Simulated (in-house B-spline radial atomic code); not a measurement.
Ionisation energies along the 56-electron series, configuration [Kr] 4d10 4f10, as differences of self-consistent energies. NIST's values go from ground level to ground level; the uncertainty of those that are theory runs from under 0.1 % in few-electron ions to several per cent in heavy many-electron ones. Computed with an all-electron radial atomic-structure program (B-spline basis): non-relativistic Hartree-Fock, average of the configuration, point nuclei.

For ions that NIST doesn't list, the configuration is carried over from the isoelectronic series.

This level leaves out relativity, spin-orbit splitting included, which matters for heavy ions.

| ion | configuration after | ionisation energy (eV) | IE/(q+1)² (eV) | -ε less Coulomb ΔSCF (eV) |
| --- | --- | --- | --- | --- |
| Rf48+ | [Kr] 4d10 4f9 | 2634.2 | 1.0971 | 3.7791 |
| Db49+ | [Kr] 4d10 4f9 | 2733.4 | 1.0933 | 3.7848 |
| Sg50+ | [Kr] 4d10 4f9 | ? | ? | ? |
| Bh51+ | [Kr] 4d10 4f9 | ? | ? | ? |
| Hs52+ | [Kr] 4d10 4f9 | 3041.2 | 1.0827 | 3.8009 |
| Mt53+ | [Kr] 4d10 4f9 | 3147.3 | 1.0793 | 3.806 |
| Ds54+ | [Kr] 4d10 4f9 | 3255.1 | 1.0761 | 3.8109 |
| Rg55+ | [Kr] 4d10 4f9 | 3364.6 | 1.0729 | 3.8158 |
| Cn56+ | [Kr] 4d10 4f9 | 3475.8 | 1.0698 | 3.8205 |
| Fl58+ | [Kr] 4d10 4f9 | 3703.4 | 1.0639 | 3.8296 |
| Mc59+ | [Kr] 4d10 4f9 | 3819.8 | 1.061 | 3.834 |
| Lv60+ | [Kr] 4d10 4f9 | ? | ? | ? |
| Ts61+ | [Kr] 4d10 4f9 | 4057.6 | 1.0556 | 3.8425 |
| Og62+ | [Kr] 4d10 4f9 | 4179.2 | 1.053 | 3.8466 |

(1) Fill in the row of Sg50+.

(2) Fill in the row of Bh51+.

(3) Fill in the row of Lv60+.

Results:

(1) ionisation energy (eV): 2834.3; IE/(q+1)² (eV): 1.0897; -ε less Coulomb ΔSCF (eV): 3.7903.

(2) ionisation energy (eV): 2936.9; IE/(q+1)² (eV): 1.0861; -ε less Coulomb ΔSCF (eV): 3.7956.

(3) ionisation energy (eV): 3937.8; IE/(q+1)² (eV): 1.0583; -ε less Coulomb ΔSCF (eV): 3.8383.

Run times: 28 timed runs behind this took 0.05 to 0.18 s of wall time each (median 0.08 s), on one thread (processor not recorded).
